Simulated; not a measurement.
Reactions of `F[SiH2][TeH]`.

Calculated with an electronic-structure code (gas phase, PBE0-D4/def2-TZVP geometries, no zero-point term in ΔE). CCSD(T)/CBS adds triple-zeta CCSD(T) − MP2 to the extrapolated MP2 energy (def2 sets, frozen cores). This one scheme is used for every species. Double bonds are as drawn, so ΔE can hold a change between cis and trans. Elements past krypton have def2 core potentials. For Se, Te outer-core shells are correlated without core-valence functions, which leaves a few kJ/mol of doubt a bond. Scalar relativity is left out up to krypton. Each species was taken in one conformer, which may not be the lowest.

Question: Order these by ΔE at CCSD(T)/CBS, lowest first. (Best estimate.)
A. `F[SiH2][TeH]` + `CC/C=C/[SiH3]` → `CC[SiH2][TeH]` + `F/C=C/[SiH3]`
B. `F[SiH2][TeH]` + `C=C(S)Cl` → `S[SiH2][TeH]` + `C=C(F)Cl`
C. `F[SiH2][TeH]` + `OC[SiH2]S` → `F[SiH2][SiH2]S` + `OC[TeH]`
D. `F[SiH2][TeH]` + `O[SiH2][SiH](Cl)Cl` → `F[SiH2][SiH](Cl)Cl` + `O[SiH2][TeH]`
E. `F[SiH2][TeH]` + `CC1=C[Se]1` → `C[SiH2][TeH]` + `FC1=C[Se]1`
F. `F[SiH2][TeH]` + `NB(N)O` → `NB(O)[TeH]` + `N[SiH2]F`
G. `F[SiH2][TeH]` + `Cl[C]1=[CH][AlH]1` → `[TeH][C]1=[CH][AlH]1` + `F[SiH2]Cl`
H. `F[SiH2][TeH]` + CH₃OH → `OC[SiH2][TeH]` + H–F

Answer: G (-79.0 kJ/mol), D (+2.0 kJ/mol), F (+26.9 kJ/mol), C (+88.7 kJ/mol), B (+106.7 kJ/mol), H (+144.7 kJ/mol), A (+172.0 kJ/mol), E (+228.3 kJ/mol).

Largest T1 diagnostic: 0.014, for `[TeH][C]1=[CH][AlH]1`.

Wall-clock times of runs on species here (2 to 15 atoms): PBE0-D4/def2-TZVP relaxation (25 runs), 0.76 to 61 s each; PBE0-D4/def2-TZVP vibrational analysis (22 runs), 1.2 s to 2.8 min each. They ran on 2 to 4 threads of various AMD EPYC, Arm Neoverse and Intel Xeon processors (where recorded). Some hosts were shared, so the times are rough. The program was a development build.
